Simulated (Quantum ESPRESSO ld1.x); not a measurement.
Values are calculated unless marked as measured or tabulated.
All-electron atom: the protactinium ion Pa74+ in [Ne] 3s2 3p5 (the NIST ground configuration). Code: ld1.x of Quantum ESPRESSO 7.5. Model: scalar-relativistic Kohn-Sham, LDA (Slater exchange, VWN5 correlation), spin-polarised, spherical densities, point nucleus; open shells are filled with parallel spins first.

Unscreened Slater integrals over Kohn-Sham orbitals (eV). They are taken over the spin-up orbitals.

F0(3p,3p): 171.55
F2(3p,3p): 85.230
F0(3p,3s): 171.89
G1(3p,3s): 111.69
F0(3p,2p): 227.33
F2(3p,2p): 59.076
G0(3p,2p): 23.980
G2(3p,2p): 26.547
F0(3p,2s): 222.88
G1(3p,2s): 19.079
F0(3s,3s): 172.67
F0(3s,2p): 225.21
G1(3s,2p): 24.103
F0(3s,2s): 222.59
G0(3s,2s): 19.652
F0(2p,2p): 463.21
F2(2p,2p): 217.76
F0(2p,2s): 440.41
G1(2p,2s): 256.30
F0(2s,2s): 427.00

Derived for the open shells (J is the average intra-shell exchange parameter used in DFT+U). 3p: J = F2/5 = 17.05 eV.

Time and hardware: the calculation behind this took 0.62 s on one thread (processor not recorded).
